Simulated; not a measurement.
CH5GeNO, SMILES `[NH2][GeH]1[CH2][O]1`. The species carries charge 0 and has multiplicity 1.

```xyz
9

N    -0.2108   -0.2834    1.7445
Ge    0.0236    0.6161    0.1868
C     0.5345   -0.2436   -1.4107
O    -0.8785    0.0216   -1.2914
H    -0.9669    0.0515    2.3246
H    -0.2736   -1.2870    1.6506
H    -0.0694    2.1214    0.3959
H     0.8029   -1.3013   -1.3929
H     1.0382    0.3047   -2.2074
```

Q: What are the harmonic wavenumbers in cm⁻¹ at PBE0-D4/def2-TZVP (finite differences of forces, unscaled)? (Best estimate.)

A: the program gave: 189, 198, 211, 474, 517, 605, 650, 693, 746, 789, 918, 1010, 1121, 1140, 1475, 1576, 2216, 3065, 3141, 3568, 3667.

Q: Is this a minimum?

A: Yes, all 21 modes are real.

Q: Give the ideal-gas thermochemistry at 298.15 K and 1 bar (rigid rotor, harmonic oscillator; point group C1, symmetry number 1).

A: Zero-point energy 167.3 kJ/mol; H(298) − E = 184.7 kJ/mol; entropy 314.0 J/(mol·K), of which translation 168.5, rotation 104.9, vibration 40.6; G(298) − E = 91.1 kJ/mol.

Q: Rotational constants (cm⁻¹)?

A: 0.3864, 0.1305, 0.1231.

Wall times of runs on this molecule (9 atoms): PBE0-D4/def2-TZVP relaxation, 30 s; PBE0-D4/def2-TZVP vibrational analysis, 95 s. They ran on 4 threads of Arm Neoverse V1. The hosts were shared, and the program was a development build.
